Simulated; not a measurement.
Cn I, configuration [Rn] 5f14 6d10 7s2 (a chosen configuration; the ground configuration is not known). Calculated with a radial shooting solver on a logarithmic mesh with Libxc functionals: scalar-relativistic Kohn-Sham, exchange-only LDA, spin-unpolarised, spherical densities, finite nucleus; Fermi nuclear charge, rms radius 6.07 fm (estimated from 0.836 A^(1/3) + 0.57 fm).

Normalised radial functions P(r) = r R(r), r in bohr:

r	5f	7s	6d
0.0005292	0.0000	0.0375	0.0000
0.000883	0.0000	0.0482	0.0000
0.001473	0.0000	0.0590	0.0001
0.002458	0.0000	0.0664	0.0003
0.004102	0.0000	0.0634	0.0010
0.006845	0.0002	0.0389	0.0037
0.01142	0.0009	-0.0152	0.0129
0.01906	0.0055	-0.0800	0.0406
0.0318	0.0286	-0.0781	0.1065
0.05307	0.1230	0.0558	0.1976
0.08855	0.3895	0.1150	0.1602
0.1478	0.7379	-0.1322	-0.1610
0.2465	0.4335	-0.0158	-0.2095
0.4114	-0.8163	0.2110	0.3614
0.6865	-1.2891	-0.3320	0.0584
1.145	-0.5770	0.0768	-0.7720
1.911	-0.0895	0.7219	-0.7021
3.189	-0.0039	0.4937	-0.2737
5.279	0.0000	0.1215	-0.0526
8.809	0.0000	0.0082	-0.0035
14.7	0.0000	0.0001	0.0000

5f: eigenvalue -71.162 eV, 1 radial node at r = 0.301 bohr, <r> = 0.710 bohr, 90 % of the charge inside 1.07 bohr. 7s: eigenvalue -8.364 eV, 6 radial nodes at r = 0.0101, 0.0446, 0.116, 0.251, 0.509, 1.10 bohr, <r> = 2.48 bohr, 90 % of the charge inside 3.68 bohr. 6d: eigenvalue -7.018 eV, 3 radial nodes at r = 0.118, 0.302, 0.709 bohr, <r> = 1.76 bohr, 90 % of the charge inside 2.72 bohr.

The run behind this needed 0.19 s on one thread (processor not recorded).
